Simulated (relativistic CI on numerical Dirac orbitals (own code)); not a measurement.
# One change at a time: Ds¹⁰⁹⁺

Base calculation: Dirac-Coulomb-Breit CI, orbitals from a KLI potential per configuration, model QED.

CI space: 1s, 2s, 2p, 3s, 3p, 3d, 4s, 4p, 4d, 4f, 5s, 5p, 5d, 5f, 5g, 6s, 6p, 6d. Levels of other configurations are missing.

Variants: (1) QED terms removed; (2) non-relativistic limit. Shifts of the energy above 1s ²S1/2, in eV, for the lowest level and the first level of each name with at least 55 % of one term (blank where a level changes its place among those of its configuration and J or its character, or is not in the variant):

| Level | Base | Δ(1) | Δ(2) |
| --- | --- | --- | --- |
| 1s ²S1/2 | 0 | 0 | 0 |
| 2p ²P°1/2 | 150028 | +459 | -26591 |
| 2s ²S1/2 | 150347 | +390 | -26905 |
| 2p ²P°3/2 | 161456 | +469 | -38018 |
| 3p ²P°1/2 | 181624 | +487 | -35322 |
| 3s ²S1/2 | 181717 | +466 | -35413 |
| 3d ²D3/2 | 185024 | +495 | -38721 |
| 3p ²P°3/2 | 185031 | +488 | -38729 |
| 3d ²D5/2 | 185762 | +494 | -39460 |
| 4p ²P°1/2 | 192134 | +493 | -37828 |
| 4s ²S1/2 | 192171 | +484 | -37865 |
| 4d ²D3/2 | 193537 | +496 | -39231 |
| 4p ²P°3/2 | 193540 | +493 | -39234 |
| 4f ²F°5/2 | 193852 | +496 | -39546 |

Cost: 3 timed runs behind this took 0.23 to 1.5 s of wall time each, on one thread (processor not recorded).
